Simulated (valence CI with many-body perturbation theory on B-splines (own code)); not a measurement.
# Valence orbitals of Cf27+

Computed by valence CI with perturbative core correlation (CI+MBPT): three valence electrons over a frozen Dirac-Fock core [Xe] 4f14, radial functions for each j: 9 s, 9 p, 10 d, 8 f, 5 g, 3 h, 1 i, with the one-electron correlation potential Σ1, the two-electron term Σ2, the three-electron term Σ3, Breit, model QED; selected CI, second order for the rest (own B-spline code, finite nucleus).

The last digits are not significant, and no measured levels were compared; by estimate large intervals hold to a few tenths of a per cent, small ones and those within an open d or f shell to about a per cent. Only levels of the ground parity were solved; by the run's estimate the other parity begins above the list, which can be wrong where configurations are misplaced.

These are the spectroscopic orbitals of the CI (the correlating ones are not listed), shaped by the core and the other valence electrons. h is the expectation value of the core's Dirac-Fock operator, without the valence repulsion; Σ1 is computed up to l = 3 at one energy for each symmetry, that of its lowest orbital but kept below the first core excitation, so for empty shells it is not the orbital's own correlation shift; Breit and QED include the response of the core.

```
Orbital  h (hartree)  Σ1 (cm⁻¹)  Breit (cm⁻¹)  QED (cm⁻¹)  ⟨r⟩ (bohr)
  6s1/2      -24.016     -15302          3831        3200      0.9803
  7s1/2      -15.707      -5971          2013        1679       1.494
  8s1/2       -11.11      -3116          1171         992       2.114
  6p1/2      -22.629     -14423          5827         358       1.013
  7p1/2      -14.956      -5986          3139         196       1.541
  8p1/2      -10.655      -3197          1835         118       2.176
  6p3/2      -21.065     -10636          2661         494       1.094
  7p3/2      -14.116      -4767          1484         277       1.635
  8p3/2      -10.149      -2637          1049         169       2.287
  5d3/2      -31.121     -19849          4724        -654      0.6676
  6d3/2      -18.882      -9284          2115        -215       1.154
  7d3/2      -12.898      -4611          1180        -115       1.730
  5d5/2      -30.472     -18389          2659        -323      0.6842
  6d5/2      -18.585      -9161          1274       -81.4       1.174
  7d5/2      -12.733      -4583           741       -42.0       1.754
  5f5/2      -24.788     -33604           648        -531      0.7403
  6f5/2      -15.974      -9900           430        -213       1.275
  5f7/2      -24.634     -29493          -244        -410      0.7470
  6f7/2      -15.894      -9445           5.6        -159       1.282
  5g7/2      -19.464                     -500        -240      0.8177
  5g9/2      -19.453                     -780        -217      0.8193
```

Among the shells of the start configuration 5d3, Σ1 is largest in size for 5d3/2, where it is 0.29 % of h.

Lowest root of each symmetry, sizes in configuration state functions:

```
   J  Parity  Roots  Reference  Variational  Second order  Change by selected CI (cm⁻¹)  Change by second order (cm⁻¹)
 1/2    even      2         40         3255          9784                         -2026                             -2
 3/2    even      5         71         6291         21011                         -2224                             -2
 5/2    even      5         85         7665         25960                         -1459                             -1
 7/2    even      3         80         7307         24226                         -1971                             -3
 9/2    even      3         68         6564         23630                         -2084                             -3
11/2    even      1         44         4531         21381                         -2179                             -4
```

Cost: the calculation behind this took 76 s (wall time) on one thread of Arm Neoverse V1. The host was shared with other jobs.
